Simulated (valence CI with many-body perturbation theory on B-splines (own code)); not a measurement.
**Cn9+ in brief**

Level of theory: valence CI with perturbative core correlation (CI+MBPT): three valence electrons over a frozen Dirac-Fock core [Rn] 5f14, a basis of 7 s, 7 p, 8 d, 6 f, 4 g, 1 h functions for each j, with the one-electron correlation potential Σ1 (screened to all orders), the two-electron term Σ2, the three-electron term Σ3, Breit, model QED; selected single and double excitations, second order for the rest, scaled by the run's own slope (own B-spline code, finite nucleus).

No measured levels were compared; by estimate terms of the open shell hold to 2 to 4 % of their energy, and close levels can change places. Only levels of the ground parity were solved; by the run's estimate the other parity begins above the list, which can be wrong where configurations are misplaced. The start configuration was taken from a lighter ion of the sequence.

Levels are named by their leading jj configuration (3d3/2^4 stands for four electrons in 3d with j = 3/2), which in mixed levels can hold well under half, so a name can repeat and another be missing.

Rates and lifetimes use the calculated energies. Strong lines usually hold to 10 to 20 %, long lifetimes can be off by a factor of two.

(1) What is the ground level?

(2) How well does LS coupling describe the low levels?

(3) Name the longest-lived excited levels whose lifetime is computed, and their main decay.

(4) What is the ionisation energy?

## Answers

(1) (6d3/2^3) J=3/2, composition 53 % 6d3 4F + 34 % 6d3 2D + 9 % 6d3 2P, g = 0.675.

(2) Among the lowest 20 levels the leading LS term, summed over configurations, holds 59 % on average. For single configurations the figures are 58 % in LS and 93 % in jj coupling. Terms mix most in the J = 3/2 level at 4.623 eV, where the leading one holds 39 %.

(3) (6d3/2^2 6d5/2) J=9/2 at 5.252 eV lives 47.6 s, mostly by M1 to (6d3/2^2 6d5/2) J=7/2.

(4) 136.36 eV.

Run time: the calculation behind this needed 92 s on one thread of Arm Neoverse V1. The host was shared with other jobs.
